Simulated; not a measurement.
`B[SiH2]C(B)F` + `CC=N` → `BN=CC` + `B[SiH2]CF`  (ligand exchange at a B–C bond)

Isolated molecules relaxed with PBE0-D4/def2-TZVP; ΔE leaves out vibrations. CCSD(T)/CBS adds triple-zeta CCSD(T) − MP2 to the extrapolated MP2 energy (def2 sets, frozen cores). Each species was taken in one conformer, which may not be the lowest. Close contacts that the SMILES don't draw, and that count in the energies: F···B 1.87 Å in `B[SiH2]C(B)F`.

```
       species  CCSD(T)/CBS(def2) energy (Eh)
`B[SiH2]C(B)F`                     -480.64800
        `CC=N`                     -133.79309
       `BN=CC`                     -159.20986
   `B[SiH2]CF`                     -455.26817
```

(1) Work out ΔE.

Largest T1 diagnostic among the species: 0.015.

## Answers

(1) ΔE = (-159.20986) + (-455.26817) − (-480.64800) − (-133.79309) = -0.03694 Eh = -23.2 kcal/mol.

From PBE to PBE0 (25 % exact exchange), in def2-TZVPP and without D4, ΔE moves by −0.8 kcal/mol. In def2-TZVPP, CCSD(T) changes the Hartree–Fock value by +10.0 kcal/mol (the triples alone add +1.7 kcal/mol) and MP2 changes it by +10.1 kcal/mol.

Wall-clock times of runs on species here (8 to 12 atoms): PBE0-D4/def2-TZVPP single point (4 runs), 1.1 to 3.1 s each on 2 to 4 threads; PBE0-D4/def2-TZVP vibrational analysis (3 runs), 29 s to 1.9 min each on 2 threads. The processor was Arm Neoverse V2 (where recorded). Some hosts were shared, so the times are rough. The program was a development build.
